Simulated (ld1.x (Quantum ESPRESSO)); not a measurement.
# barium: excitation energies, all-electron against TM

- Element: Ba
- Generator: ld1.x (Quantum ESPRESSO) 7.5
- Type: norm-conserving Troullier–Martins (Kleinman–Bylander form)
- Functional: PBE
- Relativity: scalar-relativistic
- Frozen core: [Kr] 4d10
- Valence charge: 10
- Reference configuration: 5s2 5p6 5d0 6s2 6p0
- Partial waves: 5p (bound): rc 2.30 bohr; 5d (bound, empty): rc 3.25 bohr; 5s (bound): rc 1.80 bohr
- Local potential: the s channel
- Core correction: Bessel-smoothed model core, default radius (core density twice the valence density)

Occupied shells without a wave of their own: 6s. They enter only through the test configuration that unscreens the potential, and ld1.x also counts them in the model core charge.

Energies are relative to the spin-unpolarised reference configuration 5s2 5p6 5d0 6s2 6p0; without spin polarisation the order of configurations can differ from experiment. Not all tests gave a result: 3 of 7 tests not solved or not reliable. Left out of the table: 5s2 5p6 5d0 6s1 6p0 (solver errors, printed error -10.1 eV); 5s2 5p6 5d0 6s1.5 6p0 (solver errors, printed error -13.9 eV); 5s2 5p6 5d0.5 6s1.5 6p0 (pseudo-atom not self-consistent, printed error -661 eV).

ld1.x takes every shell without a wave as core, so the model core holds the 6s electrons as well and exchange and correlation see them twice. This cancels in the reference configuration, but the file is broken for other ones, and its errors say nothing about a proper core correction.

| valence configuration | charge | ΔE all-electron (eV) | error AE − PS (meV) |
| --- | --- | --- | --- |
| 5s2 5p6 5d0 6s0 6p0 | +2 | 15.344 | -741 |
| 5s2 5p6 5d0 6s1 6p1 | 0 | 2.029 | -71 |
| 5s2 5p5 5d0 6s2 6p0 | +1 | 23.278 | -29 |
| 5s2 5p6 5d0 6s0 6p2 | 0 | 4.141 | -191 |

Levels in the configuration 5s2 5p5 5d0 6s2 6p0:

```csv
level,all-electron (eV),pseudo (eV)
5s,-43.514,-43.523
5p,-28.053,-28.074
6s,-8.995,-9.154
```

These tests converged, but a pseudo level misses the all-electron one widely, so the file describes the atom poorly there or has found another state: 5s2 5p6 5d0 6s0 6p0: empty 6s by 8.6 eV.

Cost: the run behind this needed 3.4 s of wall time on one thread (processor not recorded).
